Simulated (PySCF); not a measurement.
# Relativistic effects on the NMR shieldings of `[H][Au]<-[S-][P+](C)(C)C`, C₃H₁₀AuPS

Cartesian coordinates in Å; atom numbers follow the order of the lines, from 1:
```xyz
16

Au    0.373   -1.994   -2.407
S     0.181   -2.206    0.034
P    -0.011   -0.242    0.346
C    -1.472    0.481   -0.445
C    -0.178    0.080    2.122
C     1.410    0.732   -0.216
H    -1.561    1.551   -0.205
H    -2.362   -0.062   -0.099
H    -1.376    0.339   -1.532
H    -0.283    1.157    2.319
H    -1.061   -0.456    2.498
H     0.712   -0.309    2.636
H     1.507    0.600   -1.304
H     2.315    0.339    0.267
H     1.278    1.796    0.032
H     0.493   -1.840   -3.980
```

Method: GIAO shieldings at PBE0/pcSseg-1 (x2c-TZVPall-2c with s functions decontracted on Au), isolated molecule, finite nuclei, PBE0-D3(BJ)/def2-SVP geometry; PySCF 2.14.0.

Equivalent atoms are averaged.

Isotropic shieldings, scalar-relativistic X2C:
| atoms | σ (ppm) |
| --- | --- |
| Au1 | 7351 |
| C4/C5/C6 | 159.4 |
| H7/H8/H9/H10/H11/H12/H13/H14/H15 | 29.53 |
| H16 | 31.08 |

(1) Give the shieldings of the two-component calculation and the changes.

(2) How much does spin–orbit coupling lower the total energy, and what happens to the HOMO–LUMO gap?

Answers

(1) 
| atoms | place against the nearest atom past Zn | spin change | σ, full (ppm) |
| --- | --- | --- | --- |
| Au1 | itself | +4409 | 11761 |
| C4/C5/C6 | 3 bonds away | +2.0 | 161.4 |
| H7/H8/H9/H10/H11/H12/H13/H14/H15 | 4 bonds away | +0.02 | 29.55 |
| H16 | bonded | +0.96 | 32.05 |

Spin change: spin–orbit X2C less spin-free X2C; at a heavy nucleus it also holds the spin-dependent field terms, which shield all compounds of the element alike (a few ppm at F already). Among H and C the largest spin change is at C4/C5/C6 (3 bonds away): shielded by 2.0 ppm, so its chemical shift falls against a spin-free estimate.

(2) With screened-nuclear spin–orbit coupling the energy falls by 512.4 eV, nearly all of it in the cores of the heavy atoms; the gap goes from 6.31 to 6.19 eV.

Timing: of two timed runs behind this (inputs of 16 atoms), the shorter took 2.4 min of wall time and the longer 8.6 min, on one thread of AMD EPYC 7R43. The hosts were shared, so the times are rough.
